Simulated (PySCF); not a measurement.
B(F)(Cl)2(NH3) (BCl2FH3N), SMILES FB(Cl)Cl.N (of its parts, which are bonded in the computed structure), neutral, multiplicity 1. Atoms are numbered in the order given.

```xyz
8

B      0.2177     0.2330     0.0000
F      1.4152     0.8817     0.0000
Cl    -0.1160    -0.7093     1.5518
Cl    -0.1160    -0.7093    -1.5518
N     -0.9149     1.4258     0.0000
H     -1.8530     1.0174     0.0000
H     -0.8124     2.0090     0.8365
H     -0.8124     2.0090    -0.8365
```

Geometry optimised at B3LYP-D3(BJ)/def2-SVP. The structure was generated by enumeration; whether it is a known compound was not checked.

Two levels are set side by side: PBE/pcSseg-1 (PySCF) and KT2/pcSseg-1 (PySCF). GIAO shifts against BF3 (¹¹B), CFCl3 (¹⁹F), HCl (³⁵Cl), NH3 (¹⁵N), TMS (¹H) at the same level; non-relativistic, no solvent, atoms listed together averaged. Without spin–orbit terms, shifts of atoms bonded to Cl or Br come out too high at both levels. Differences are taken from unrounded values.

```
quantity                      KT2
-------------------------  ------
δ(¹¹B) of B1 (ppm)           -5.6
δ(¹⁹F) of F2 (ppm)         -158.7
δ(³⁵Cl) of Cl3, Cl4 (ppm)    91.3
δ(¹⁵N) of N5 (ppm)           80.5
δ(¹H) of H6, H7, H8 (ppm)    3.13
```

Q: What does PBE give, and how far is it from KT2? (The exact figures need the calculation; the answer reports its results.)

A: 
```tsv
quantity	PBE	PBE minus KT2
δ(¹¹B) of B1 (ppm)	-6.3	-0.6
δ(¹⁹F) of F2 (ppm)	-153.4	5.2
δ(³⁵Cl) of Cl3, Cl4 (ppm)	91.9	0.6
δ(¹⁵N) of N5 (ppm)	84.9	4.4
δ(¹H) of H6, H7, H8 (ppm)	3.13	0.00
```

Rough cost on one machine, each run with all the roots and properties that it gave: KT2 against PBE within a factor of 2.
